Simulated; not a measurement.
Program: an electronic-structure code. Geometries: PBE0-D4/def2-TZVP. ΔE: electronic, gas phase. CBS: MP2 limit from def2 TZ/QZ plus the TZ coupled-cluster correction, frozen cores. This one scheme is used for every species. Functionals use def2-TZVPP. One conformer a species, not always the lowest.

`COC(N)(O)F` + `O[SiH3]` → `NC(O)(F)[SiH2]O` + CH₃OH  (formal exchange of groups at a C–O bond)

| level | ΔE (eV) |
| --- | --- |
| PBE | 0.12 |
| PBE0 | 0.21 |
| SCS-MP2/def2-QZVPP | 0.20 |
| HF/CBS(def2) | 0.44 |

**Question.** What does CCSD(T)/CBS give? (An estimate is asked.)

**Answer.** The program gave: +0.18 eV. The listed levels differ from it by -0.06, 0.03, 0.02, 0.26 eV.

Largest T1 diagnostic among the species: 0.012.

In def2-TZVPP, CCSD(T) changes the Hartree–Fock value by −0.19 eV (the triples alone add −0.01 eV) and MP2 changes it by −0.22 eV. From PBE to PBE0 (25 % exact exchange), in def2-TZVPP and without D4, ΔE moves by +0.09 eV.

CCSD(T)/CBS has its own doubt, a few kJ/mol and more with outer-core shells, so smaller differences from it don't rank the levels.

Wall times of runs on species here (6 to 12 atoms): PBE0-D4/def2-TZVPP single point (4 runs), 1 to 8 s each; CCSD(T)/def2-TZVPP single point (4 runs), 5.5 s to 7.6 min each. They ran on 2 to 4 threads of Arm Neoverse V2 or Intel Xeon at 2.5 GHz (where recorded). Some hosts were shared with other jobs. The program was a development build.
